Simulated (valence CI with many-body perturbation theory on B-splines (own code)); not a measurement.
# E1 line list for Th⁵⁶⁺

Calculated by valence CI with perturbative core correlation (CI+MBPT): six valence electrons over a frozen Dirac-Fock core [Ar] 3d10, radial functions for each j: 9 s, 9 p, 8 d, 6 f, 3 g, 1 h, with the one-electron correlation potential Σ1 (screened to all orders), the two-electron term Σ2, the three-electron term Σ3, Breit, model QED; selected single and double excitations, second order for the rest, scaled by the run's own slope (own B-spline code, finite nucleus).

No measured spectrum was set against this ion. As an estimate, large intervals hold to a few tenths of a per cent, small ones and those within an open d or f shell to about a per cent. Among the levels kept, up to 620 cm⁻¹ of a level comes from second order outside the variational space, and about a tenth of that is noise between levels of different J, which matters for small intervals.

Lines 101 to 150 of 160 in falling wavelength, among levels below 4456.1 × 10³ cm⁻¹, chosen from the strongest by gf and those to the six lowest levels. Wavelengths and rates use the calculated energies. Electric multipoles are in the length gauge with retardation, E1 and E2 with the static RPA response of the core. Weak lines are less certain than strong ones. Lines between different terms over intervals too small for the method are left out, as are lines whose strength nearly cancels. The highest levels of a list are the least certain.

Levels are named by their leading jj configuration (3d3/2^4 stands for four electrons in 3d with j = 3/2), which in mixed levels can hold well under half, so a name can repeat and another be missing. Letters in brackets count levels of one name in rising energy.

```tsv
λ vac (Å)	Upper	Lower	A (s⁻¹)	log gf	Branch %
48.63	(4s^2 4p1/2^2 4p3/2 4f5/2) J=4	(4s^2 4p1/2^2 4p3/2 4d5/2) J=4	1.49e+10	-1.32	1.7
48.38	(4s^2 4p1/2^2 4p3/2 4f7/2) J=2	(4s^2 4p1/2^2 4p3/2 4d5/2) J=3	2.26e+09	-2.40	0.5
48.36	(4s^2 4p1/2 4p3/2^2 4d5/2) J=3	(4s^2 4p1/2 4p3/2^3) J=2	1.58e+09	-2.41	6.7
47.49	(4s^2 4p1/2^2 4p3/2 4f7/2) J=3	(4s^2 4p1/2^2 4p3/2 4d5/2) J=2	2.99e+11	-0.15	82.6
46.55	(4s^2 4p1/2^2 4p3/2 4f7/2) J=3	(4s^2 4p1/2^2 4p3/2 4d5/2) J=4	3.38e+09	-2.11	0.9
46.54	(4s^2 4p1/2^2 4p3/2 4f7/2) J=5	(4s^2 4p1/2^2 4p3/2 4d5/2) J=4	4.13e+11	0.17	100.0
46.50	(4s^2 4p1/2^2 4p3/2 4f7/2) J=4	(4s^2 4p1/2^2 4p3/2 4d5/2) J=4	1.47e+11	-0.37	30.0
46.44	(4s^2 4p1/2 4p3/2^2 4d5/2) J=1	(4s^2 4p1/2 4p3/2^3) J=2	1.59e+11	-0.81	56.0
45.94	(4s^2 4p1/2^2 4p3/2 4f7/2) J=2	(4s^2 4p1/2^2 4p3/2 4d5/2) J=2	3.11e+11	-0.31	73.9
45.47	(4s^2 4p1/2^2 4d3/2 4d5/2) J=3	(4s^2 4p1/2^2 4p3/2 4d3/2) J=3	1.15e+11	-0.60	25.7
45.47	(4s^2 4p1/2 4p3/2^2 4d5/2) J=1	(4s^2 4p1/2 4p3/2^3) J=1	8.72e+10	-1.09	30.8
45.32	(4s^2 4p1/2 4p3/2^2 4d5/2) J=0	(4s^2 4p1/2 4p3/2^3) J=1	2.34e+11	-1.14	100.0
45.01	(4s^2 4p1/2^2 4p3/2 4d5/2) J=2	(4s^2 4p1/2^2 4p3/2^2) J=2	3.63e+11	-0.26	100.0
44.87	(4s^2 4p1/2^2 4d3/2 4d5/2) J=4	(4s^2 4p1/2^2 4p3/2 4d3/2) J=3	2.03e+11	-0.26	81.1
44.79	(4s^2 4p1/2 4p3/2^2 4d5/2) J=2	(4s^2 4p1/2 4p3/2^3) J=2	4.43e+09	-2.18	26.5
44.59	(4s^2 4p1/2^2 4d3/2 4d5/2) J=2	(4s^2 4p1/2^2 4p3/2 4d3/2) J=3	1.83e+10	-1.56	3.2
44.58	(4s^2 4p1/2^2 4d3/2 4d5/2) J=3	(4s^2 4p1/2^2 4p3/2 4d3/2) J=2	2.90e+11	-0.22	64.8
44.51	(4s^2 4p1/2^2 4d3/2 4d5/2) J=2	(4s^2 4p1/2^2 4p3/2 4d3/2) J=1	2.43e+11	-0.44	43.0
43.98	(4s^2 4p1/2^2 4d3/2 4d5/2) J=1	(4s^2 4p1/2^2 4p3/2 4d3/2) J=1	2.91e+11	-0.60	42.9
43.89	(4s^2 4p1/2 4p3/2^2 4d5/2) J=2	(4s^2 4p1/2 4p3/2^3) J=1	1.11e+10	-1.80	66.1
43.88	(4s^2 4p1/2^2 4p3/2 4d5/2) J=1	(4s^2 4p1/2^2 4p3/2^2) J=0	6.43e+11	-0.25	86.9
43.83	(4s^2 4p1/2^2 4d3/2 4d5/2) J=1	(4s^2 4p1/2^2 4p3/2 4d3/2) J=0	3.08e+11	-0.58	45.4
43.73	(4s^2 4p1/2^2 4d3/2 4d5/2) J=2	(4s^2 4p1/2^2 4p3/2 4d3/2) J=2	2.79e+11	-0.40	49.3
43.22	(4s^2 4p1/2^2 4d3/2 4d5/2) J=1	(4s^2 4p1/2^2 4p3/2 4d3/2) J=2	4.16e+10	-1.46	6.1
42.89	(4s^2 4p1/2^2 4p3/2 4d5/2) J=3	(4s^2 4p1/2^2 4p3/2^2) J=2	1.19e+12	0.36	100.0
42.12	(4s^2 4p1/2^2 4p3/2 4d5/2) J=1	(4s^2 4p1/2^2 4p3/2^2) J=2	9.68e+10	-1.11	13.1
41.62	(4s^2 4p1/2^2 4p3/2 4f5/2) J=3	(4s^2 4p1/2^2 4p3/2 4d3/2) J=3	3.24e+10	-1.23	4.9
40.98	(4s^2 4p1/2^2 4p3/2 4f5/2) J=2	(4s^2 4p1/2^2 4p3/2 4d3/2) J=3	3.23e+10	-1.39	5.4
40.92	(4s^2 4p1/2^2 4p3/2 4f5/2) J=2	(4s^2 4p1/2^2 4p3/2 4d3/2) J=1	4.49e+11	-0.25	75.5
40.87	(4s^2 4p1/2^2 4p3/2 4f5/2) J=3	(4s^2 4p1/2^2 4p3/2 4d3/2) J=2	6.20e+11	0.04	93.3
40.59	(4s^2 4p1/2^2 4p3/2 4f5/2) J=1	(4s^2 4p1/2^2 4p3/2 4d3/2) J=1	2.33e+11	-0.76	43.8
40.46	(4s^2 4p1/2^2 4p3/2 4f5/2) J=1	(4s^2 4p1/2^2 4p3/2 4d3/2) J=0	2.53e+11	-0.73	47.6
40.30	(4s^2 4p1/2^2 4p3/2 4f5/2) J=4	(4s^2 4p1/2^2 4p3/2 4d3/2) J=3	8.77e+11	0.28	97.5
40.26	(4s^2 4p1/2^2 4p3/2 4f5/2) J=2	(4s^2 4p1/2^2 4p3/2 4d3/2) J=2	9.69e+10	-0.93	16.3
39.94	(4s^2 4p1/2^2 4p3/2 4f5/2) J=1	(4s^2 4p1/2^2 4p3/2 4d3/2) J=2	3.23e+10	-1.63	6.1
38.86	(4s^2 4p1/2^2 4p3/2 4f7/2) J=3	(4s^2 4p1/2^2 4p3/2 4d3/2) J=3	8.46e+09	-1.87	2.3
38.83	(4s^2 4p1/2^2 4p3/2 4f7/2) J=4	(4s^2 4p1/2^2 4p3/2 4d3/2) J=3	3.27e+11	-0.18	66.8
38.21	(4s^2 4p1/2^2 4p3/2 4f7/2) J=3	(4s^2 4p1/2^2 4p3/2 4d3/2) J=2	4.42e+09	-2.17	1.2
37.82	(4s^2 4p1/2^2 4p3/2 4f7/2) J=2	(4s^2 4p1/2^2 4p3/2 4d3/2) J=3	9.66e+09	-1.98	2.3
37.76	(4s^2 4p1/2^2 4p3/2 4f7/2) J=2	(4s^2 4p1/2^2 4p3/2 4d3/2) J=1	3.62e+09	-2.41	0.9
37.44	(4s^2 4p3/2^4) J=0	(4s^2 4p1/2^2 4p3/2 4d3/2) J=1	1.73e+08	-4.44	20.4
37.20	(4s^2 4p1/2^2 4p3/2 4f7/2) J=2	(4s^2 4p1/2^2 4p3/2 4d3/2) J=2	7.60e+08	-3.10	0.2
29.73	(4s 4p1/2^2 4p3/2^3) J=2	(4s^2 4p1/2^2 4p3/2^2) J=2	1.50e+12	0.00	97.1
29.39	(4s 4p1/2^2 4p3/2^3) J=1	(4s^2 4p1/2^2 4p3/2^2) J=0	8.95e+11	-0.46	31.2
28.59	(4s 4p1/2^2 4p3/2^3) J=1	(4s^2 4p1/2^2 4p3/2^2) J=2	1.90e+12	-0.16	66.1
26.77	(4s^2 4p1/2 4p3/2^2 4d3/2) J=1 [a]	(4s^2 4p1/2^2 4p3/2^2) J=0	7.69e+10	-1.61	28.7
26.11	(4s^2 4p1/2 4p3/2^2 4d3/2) J=2 [a]	(4s^2 4p1/2^2 4p3/2^2) J=2	8.46e+09	-2.36	49.8
26.10	(4s^2 4p1/2 4p3/2^2 4d3/2) J=1 [a]	(4s^2 4p1/2^2 4p3/2^2) J=2	1.61e+11	-1.31	60.3
25.83	(4s^2 4p1/2 4p3/2^2 4d3/2) J=3 [a]	(4s^2 4p1/2^2 4p3/2^2) J=2	6.92e+10	-1.31	89.6
25.17	(4s^2 4p1/2 4p3/2^2 4d3/2) J=2 [b]	(4s^2 4p1/2^2 4p3/2^2) J=2	3.02e+11	-0.84	97.1
```

How does gf follow from A for the line at 48.63 Å?

gf = 1.4992 × (2J+1)_upper × A / σ², with σ = 2056438 cm⁻¹ and 2J+1 = 9: gf = 0.0475.

Timing: the run behind this took 15 min of wall time on one thread of Intel Xeon at 2.3 GHz. The host was shared with other jobs, which can slow a run.
